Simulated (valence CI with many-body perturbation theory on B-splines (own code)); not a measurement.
**Level structure of At LV**

Level of theory: valence CI with perturbative core correlation (CI+MBPT): three valence electrons over a frozen Dirac-Fock core [Ar] 3d10, a basis of 9 s, 9 p, 8 d, 6 f, 3 g, 1 h functions for each j, with the one-electron correlation potential Σ1, the two-electron term Σ2, the three-electron term Σ3, Breit, model QED; selected CI, second order for the rest, scaled by the run's own slope (own B-spline code, finite nucleus).

No measured spectrum was set against this ion. As an estimate, large intervals hold to a few tenths of a per cent, small ones and those within an open d or f shell to about a per cent.

Levels 1 to 35 of 35, with energies above the lowest level, (4s^2 4p1/2) J=1/2. "Leading %" is the weight of the configuration and term that name the level; weights of strongly mixed levels are sums over their largest components and can fall short, so below about 35 % the name and the second component can differ from the true leading terms, or belong to a minority configuration. In the jj column 3d3/2^4 stands for four electrons in 3d with j = 3/2. Lifetimes count E1, E2, E3, M1 and M2 decay at the calculated energies, and are blank where another channel may lead or the interval is too uncertain; long ones can be off by a factor of two.

```tsv
No.	Configuration	Term	J	E (× 10³ cm⁻¹)	Leading %	Leading jj	g	Lifetime
1	4s²4p	²P°	1/2	0.00	100	4s^2 4p1/2 (100 %)	0.656	
2	4s4p²	⁴P	1/2	1021.2	52	4s 4p1/2^2 (99 %)	2.112	19.1 ps
3	4s²4p	²P°	3/2	1662.1	99	4s^2 4p3/2 (99 %)	1.327	12.0 ns
4	4s4p²	⁴P	3/2	2546.0	89	4s 4p1/2 4p3/2 (100 %)	1.640	60.1 ps
5	4s4p²	²D	5/2	2631.3	62	4s 4p1/2 4p3/2 (99 %)	1.343	43.9 ps
6	4s4p²	²D	3/2	2747.5	59	4s 4p1/2 4p3/2 (95 %)	0.996	834 fs
7	4s4p²	²P	1/2	2766.7	69	4s 4p1/2 4p3/2 (99 %)	1.269	468 fs
8	4s²4d	²D	3/2	3287.7	95	4s^2 4d3/2 (95 %)	0.806	309 fs
9	4s²4d	²D	5/2	3617.7	97	4s^2 4d5/2 (97 %)	1.203	1.77 ps
10	4p³	²P°	3/2	3764.1	46	4p1/2^2 4p3/2 (94 %)	1.318	1.07 ps
11	4s4p4d	⁴F°	3/2	4092.3	78	4s 4p1/2 4d3/2 (99 %)	0.505	8.31 ps
12	4s4p4d	⁴F°	5/2	4170.2	44	4s 4p1/2 4d3/2 (98 %)	1.028	16.3 ps
13	4s4p²	⁴P	5/2	4264.8	60	4s 4p3/2^2 (98 %)	1.433	1.55 ps
14	4s4p4d	⁴D°	1/2	4297.9	57	4s 4p1/2 4d3/2 (99 %)	0.408	312 fs
15	4s4p4d	⁴D°	3/2	4316.8	33	4s 4p1/2 4d3/2 (94 %)	1.273	282 fs
16	4s4p²	²S	1/2	4426.4	68	4s 4p3/2^2 (99 %)	1.932	667 fs
17	4s4p²	²P	3/2	4458.7	61	4s 4p3/2^2 (99 %)	1.196	321 fs
18	4s4p4d	⁴P°	5/2	4520.1	39	4s 4p1/2 4d5/2 (99 %)	1.361	1.69 ps
19	4s4p4d	⁴F°	7/2	4580.1	42	4s 4p1/2 4d5/2 (98 %)	1.241	2.15 ps
20	4s4p4d	²F°	5/2	4638.9	52	4s 4p1/2 4d5/2 (97 %)	1.036	1.93 ps
21	4s4p4d	²D°	3/2	4655.5	38	4s 4p1/2 4d5/2 (92 %)	1.110	1.16 ps
22	4p²4d	²D	3/2	5276.5	41	4p1/2^2 4d3/2 (99 %)	0.778	4.81 ps
23	4s²4f	²F°	5/2	5290.0	96	4s^2 4f5/2 (96 %)	0.853	2.88 ps
24	4p³	⁴S°	3/2	5394.3	52	4p1/2 4p3/2^2 (96 %)	1.433	345 fs
25	4s²4f	²F°	7/2	5398.9	96	4s^2 4f7/2 (96 %)	1.140	3.29 ps
26	4p³	²D°	5/2	5405.5	91	4p1/2 4p3/2^2 (91 %)	1.176	509 fs
27	4p³	²P°	1/2	5479.4	94	4p1/2 4p3/2^2 (94 %)	0.658	459 fs
28	4p²4d	²D	5/2	5685.9	33	4p1/2^2 4d5/2 (96 %)	1.191	1.76 ps
29	4s4p4d	⁴D°	3/2	5837.6	44	4s 4p3/2 4d3/2 (99 %)	1.301	396 fs
30	4s4p4d	⁴P°	1/2	5838.6	85	4s 4p3/2 4d3/2 (99 %)	2.268	437 fs
31	4s4p4d	⁴D°	5/2	5839.9	48	4s 4p3/2 4d3/2 (95 %)	1.245	351 fs
32	4s4p4d	⁴F°	7/2	5879.4	41	4s 4p3/2 4d3/2 (91 %)	1.243	434 fs
33	4s4p4d	²D°	3/2	5990.1	62	4s 4p3/2 4d3/2 (89 %)	0.979	245 fs
34	4s4p4d	²P°	1/2	6059.1	71	4s 4p3/2 4d3/2 (95 %)	0.583	205 fs
35	4s4p4d	²F°	5/2	6063.8	65	4s 4p3/2 4d3/2 (94 %)	0.950	195 fs
```

The ionisation energy to 4s² ¹S0 of the next ion comes out as 3389.3 eV (NIST: 3388 ± 5 eV (theoretical)). All 35 levels together are meant to be complete up to 6073.5 × 10³ cm⁻¹.

The run behind this took 49 s of wall time on one thread of Arm Neoverse N1. The host was shared, so the time is rough.
